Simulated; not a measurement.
Reactions of CH5AlO2Si (`[OH][Al]1[CH2][SiH]1O`).

Computed with an electronic-structure code on PBE0-D4/def2-TZVP structures; ΔE is electronic, products minus reactants. CCSD(T)/CBS is the MP2 limit (def2-TZVPP, def2-QZVPP) plus CCSD(T) − MP2 in def2-TZVPP, frozen cores. This one scheme is used for every species, atoms too. For atomizations the MP2-based limit and the directly extrapolated one differ by several kJ/mol either way, and by 10 to 25 for some Ge, Se and Sn compounds, so smaller differences from it don't rank the levels. Functionals use def2-TZVPP. No spin–orbit coupling; open shells (•) take unrestricted orbitals. Spin–orbit coupling would lower the free atoms: a little for Al, C, O, Si. One conformer a species, not always the lowest.

```tsv
reaction	B2PLYP (kJ/mol)	r2SCAN-D4 (kJ/mol)	ωB97M-V (kJ/mol)	CCSD(T)/CBS(def2) (kJ/mol)
`[OH][Al]1[CH2][SiH]1O` + H₂ → `O[SiH]1[CH2][AlH]1` + H₂O	121	123	118	117
`[OH][Al]1[CH2][SiH]1O` → `O=[C]([AlH2])O[SiH3]`	119	138	125	139
`[OH][Al]1[CH2][SiH]1O` → `O=[C]([SiH3])[AlH][OH]`	125	146	132	140
`[OH][Al]1[CH2][SiH]1O` + `C=N` → `C=N[SiH]1[CH2][Al]1[OH]` + H₂O	51	47	51	47
`[OH][Al]1[CH2][SiH]1O` → `[OH][Al]1[O]C[SiH2]1`	-35	-31	-34	-31
`[OH][Al]1[CH2][SiH]1O` + `N[SiH]([SiH3])[SiH3]` → `O[SiH]1[CH2][AlH]1` + `N[Si](O)([SiH3])[SiH3]`	45	41	39	43
`[OH][Al]1[CH2][SiH]1O` → `O=[CH][Al]([OH])[SiH3]`	101	119	111	113
`[OH][Al]1[CH2][SiH]1O` → `C[SiH]1[O][Al]1[OH]`	-139	-136	-134	-134
`[OH][Al]1[CH2][SiH]1O` → Al• + C• + 5 H• + 2 O• + Si•	3547	3617	3604	3613
```

Largest T1 diagnostic: 0.018, for Al•.

Wall times of runs on species here (2 to 13 atoms): CCSD(T)/def2-QZVPP single point (3 runs), 0.15 to 21 s each on 2 threads; PBE0-D4/def2-TZVP vibrational analysis (8 runs), 0.15 s to 2.1 min each on 2 to 4 threads. They ran on various AMD EPYC, Arm Neoverse and Intel Xeon processors (where recorded). Some hosts were shared, so the times are rough. The program was a development build.
